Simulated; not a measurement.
Species: Rf9+. Configuration: [Rn] 5f9. Calculated with a radial shooting solver on a logarithmic mesh with Libxc functionals: Dirac Kohn-Sham, AM05, spin-unpolarised, spherical densities, point nucleus; open shells fill j = l - 1/2 first. Some entries of the table are withheld. Estimate them.

| orbital | occ. | eigenvalue (hartree) | <r^2> (bohr^2) | <r> (bohr) |
|---|---|---|---|---|
| 1s1/2 | 2 | -5800.254 | 0.0001800 | 0.01120 |
| 2s1/2 | 2 | -1142.581 | 0.002598 | 0.04611 |
| 2p1/2 | 2 | -1105.150 | 0.001735 | 0.03661 |
| 2p3/2 | 4 | -840.5068 | 0.002889 | 0.04865 |
| 3s1/2 | 2 | -303.4824 | 0.01698 | 0.1212 |
| 3p1/2 | 2 | (1) | 0.01506 | 0.1130 |
| 3p3/2 | 4 | (2) | 0.02107 | 0.1345 |
| 3d3/2 | 4 | -198.9225 | 0.01555 | 0.1151 |
| 3d5/2 | 6 | -187.2667 | 0.01711 | 0.1211 |
| 4s1/2 | 2 | -86.83828 | 0.07698 | 0.2607 |
| 4p1/2 | 2 | -79.06031 | 0.07568 | (3) |
| 4p3/2 | 4 | -61.65627 | 0.1008 | (4) |
| 4d3/2 | 4 | -49.86892 | 0.09711 | 0.2904 |
| 4d5/2 | 6 | -46.86610 | 0.1045 | 0.3016 |
| 4f5/2 | 6 | -31.33505 | 0.09241 | 0.2824 |
| 4f7/2 | 8 | -30.48055 | 0.09576 | 0.2877 |
| 5s1/2 | 2 | -24.88468 | 0.3061 | 0.5230 |
| 5p1/2 | 2 | -21.60050 | 0.3232 | 0.5363 |
| 5p3/2 | 4 | -16.85515 | 0.4274 | 0.6172 |
| 5d3/2 | 4 | -12.14231 | 0.4964 | 0.6620 |
| 5d5/2 | 6 | -11.43424 | 0.5346 | 0.6872 |
| 6s1/2 | 2 | -7.83113 | 1.261 | 1.066 |
| 6p1/2 | 2 | -6.68736 | 1.440 | 1.138 |
| 5f5/2 | 6 | -5.99904 | 0.7900 | 0.8259 |
| 5f7/2 | 3 | -5.86302 | 0.8202 | 0.8417 |
| 6p3/2 | 4 | -5.62768 | 1.895 | 1.307 |
| 6d3/2 | 0 | -4.15120 | 2.588 | 1.524 |
| 6d5/2 | 0 | -4.01730 | 2.755 | 1.573 |
| 7s1/2 | 0 | -3.57064 | 4.528 | 2.025 |

Answer. 
(1) 3p1/2 eigenvalue (hartree): -286.6867
(2) 3p3/2 eigenvalue (hartree): -223.7694
(3) 4p1/2 <r> (bohr): 0.2574
(4) 4p3/2 <r> (bohr): 0.2978

The run behind this took 0.21 s (wall time) on one thread of Intel Xeon Platinum 8559C. The host was shared with other jobs.
